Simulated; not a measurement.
Results of a calculation; reference values are marked as such.
Task: The nobelium ion No3+, 99 electrons, occupied as [Hg] 5f14 6p(1/2: 2, 3/2: 3) (not the ground configuration). Level of theory: Dirac Kohn-Sham, relativistic LDA (MacDonald-Vosko exchange, VWN5 correlation), spin-unpolarised, spherical densities, finite nucleus; Fermi nuclear charge, rms radius 5.9 fm (estimated from 0.836 A^(1/3) + 0.57 fm) (a radial shooting solver on a logarithmic mesh with Libxc functionals). Some entries of the table are withheld. Estimate them.

| orbital | occ. | eigenvalue (hartree) | <r> (bohr) | <1/r> (bohr^-1) |
|---|---|---|---|---|
| 1s1/2 | 2 | -5447.653 | 0.01169 | 148.4 |
| 2s1/2 | 2 | -1061.279 | 0.04811 | 38.52 |
| 2p1/2 | 2 | -1028.964 | (1) | 38.59 |
| 2p3/2 | 4 | -794.8286 | (2) | 25.62 |
| 3s1/2 | 2 | -277.2634 | 0.1259 | 13.83 |
| 3p1/2 | 2 | -262.0957 | 0.1174 | 13.77 |
| 3p3/2 | 4 | -206.6219 | 0.1381 | 10.31 |
| 3d3/2 | 4 | -182.8775 | 0.1183 | 10.22 |
| 3d5/2 | 6 | -172.3091 | 0.1242 | 9.604 |
| 4s1/2 | 2 | -75.30799 | 0.2711 | 5.939 |
| 4p1/2 | 2 | -68.16773 | 0.2676 | (3) |
| 4p3/2 | 4 | -52.95263 | 0.3069 | (4) |
| 4d3/2 | 4 | -41.70854 | 0.2997 | 4.483 |
| 4d5/2 | 6 | -39.02135 | 0.3108 | 4.264 |
| 4f5/2 | 6 | -24.12002 | 0.2923 | 4.036 |
| 4f7/2 | 8 | -23.36110 | 0.2976 | 3.953 |
| 5s1/2 | 2 | -18.18674 | 0.5477 | 2.714 |
| 5p1/2 | 2 | -15.18288 | (5) | 2.604 |
| 5p3/2 | 4 | -11.14929 | (6) | 2.141 |
| 5d3/2 | 4 | -6.76007 | (7) | 1.923 |
| 5d5/2 | 6 | -6.16519 | (8) | 1.832 |
| 6s1/2 | 2 | -3.36969 | 1.207 | 1.121 |
| 6p1/2 | 2 | -2.46298 | 1.335 | 0.9997 |
| 6p3/2 | 3 | -1.83654 | 1.596 | 0.8062 |
| 5f5/2 | 6 | (9) | (10) | 1.319 |
| 5f7/2 | 8 | (11) | (12) | 1.277 |

Result: 
(1) 2p1/2 <r> (bohr): 0.03829
(2) 2p3/2 <r> (bohr): 0.04990
(3) 4p1/2 <1/r> (bohr^-1): 5.838
(4) 4p3/2 <1/r> (bohr^-1): 4.648
(5) 5p1/2 <r> (bohr): 0.5624
(6) 5p3/2 <r> (bohr): 0.6451
(7) 5d3/2 <r> (bohr): 0.7016
(8) 5d5/2 <r> (bohr): 0.7298
(9) 5f5/2 eigenvalue (hartree): -1.31710
(10) 5f5/2 <r> (bohr): 1.011
(11) 5f7/2 eigenvalue (hartree): -1.22917
(12) 5f7/2 <r> (bohr): 1.046

Run time: the run behind this took 0.15 s of wall time on one thread (processor not recorded).
